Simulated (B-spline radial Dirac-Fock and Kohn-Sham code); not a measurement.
## Kohn-Sham estimates against Dirac-Fock for the levels of Cm¹⁵⁺

System: Cm¹⁵⁺, 1s2 2s2 2p6 3s2 3p6 3d10 4s2 4p6 4d10 4f14 5s2 5p6 5d10 5f1 6s2.

The density-functional columns are spherical, spin-unpolarised Dirac-Kohn-Sham results without Breit or QED terms: −ε is minus the orbital energy of the initial state and ΔSCF the difference of two total energies. The reference in the last column comes from ΔSCF Dirac-Fock with Breit, self-energy and vacuum polarisation, finite nucleus, configuration average. All numbers are from a radial B-spline solver, in eV; a selection of levels is shown. The Kohn-Sham columns are given as differences from the reference. For the 1s level of heavy atoms much of the gap between ΔSCF and the reference is the Breit and QED part, -855.9 eV here; for other levels the error of the functional can be larger.

| level | LDA −ε − DF | LDA ΔSCF − DF | Dirac-Fock |
| --- | --- | --- | --- |
| K (1s) | +21.4 | +856.6 | 128525.2 |
| L1 (2s) | -193.5 | -25.4 | 24827.5 |
| L2 (2p1/2) | -111.5 | +108.1 | 23947.4 |
| L3 (2p3/2) | -163.4 | +3.7 | 19265.2 |
| M1 (3s) | -128.9 | -72.6 | 6641.5 |
| M2 (3p1/2) | -101.9 | -41.1 | 6242.6 |
| M3 (3p3/2) | -104.7 | -52.5 | 5142.4 |
| M4 (3d3/2) | -79.5 | -17.6 | 4522.8 |
| M5 (3d5/2) | -82.9 | -23.8 | 4307.9 |
| N1 (4s) | -79.9 | -51.3 | 1983.7 |
| N2 (4p1/2) | -68.2 | -39.4 | 1800.8 |
| N3 (4p3/2) | -66.6 | -40.3 | 1504.5 |
| N4 (4d3/2) | -51.5 | -24.8 | 1215.6 |
| N5 (4d5/2) | -51.2 | -25.2 | 1161.9 |
| N6 (4f5/2) | -29.1 | -1.9 | 779.4 |
| N7 (4f7/2) | -29.5 | -2.7 | 765.3 |
| O1 (5s) | -33.1 | -16.3 | 671.4 |
| O2 (5p1/2) | -26.0 | -9.6 | 594.5 |
| O3 (5p3/2) | -26.9 | -11.8 | 518.6 |
| O4 (5d3/2) | -14.0 | +0.2 | 400.8 |
| O5 (5d5/2) | -14.2 | -0.3 | 388.7 |
| O6,7 (5f) | -9.4 | +2.7 | 261.4 |
| P1 (6s) | -3.5 | +6.2 | 289.5 |

Values without a named source are computed, but for edge energies of neutral atoms, which are taken from tables.
